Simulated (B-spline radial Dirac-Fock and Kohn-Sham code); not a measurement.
# What relativity does to the binding energies of Cf²⁹⁺

System: californium as Cf²⁹⁺, 1s2 2s2 2p6 3s2 3p6 3d10 4s2 4p6 4d10 4f14 5s2 5p6 5d1.

Both columns are ΔSCF binding energies of the configuration average from a radial B-spline solver: non-relativistic Hartree-Fock with a point nucleus, and Dirac-Fock with a finite nucleus and the Coulomb interaction alone, averaged over the two j levels with weights 2j+1.

```
shell  Hartree-Fock (eV)  Dirac-Fock (eV)  shift (eV)  shift (%)
   1s           116022.8         136704.4   +20681.55     +17.83
   2s            21213.3          26998.1    +5784.79     +27.27
   2p            20567.5          22578.4    +2010.93      +9.78
   3s             6117.7           7629.4    +1511.70     +24.71
   3p             5799.2           6385.9     +586.65     +10.12
   3d             5210.9           5185.1      -25.77      -0.49
   4s             2201.9           2633.6     +431.77     +19.61
   4p             2049.7           2213.9     +164.26      +8.01
   4d             1766.6           1759.7       -6.90      -0.39
   4f             1375.4           1329.7      -45.67      -3.32
   5s             1027.1           1161.7     +134.60     +13.11
   5p              954.2           1004.6      +50.43      +5.28
   5d              838.6            837.0       -1.58      -0.19
```

Relativity binds 1s, 2s, 2p, 3s, 3p, 4s, 4p, 5s, 5p more strongly, among those listed most of all 2s in relative terms, and 3d, 4d, 4f, 5d more weakly, because the contracted s and p shells screen the nucleus better.

Values without a named source are computed, but for edge energies of neutral atoms, which are taken from tables.
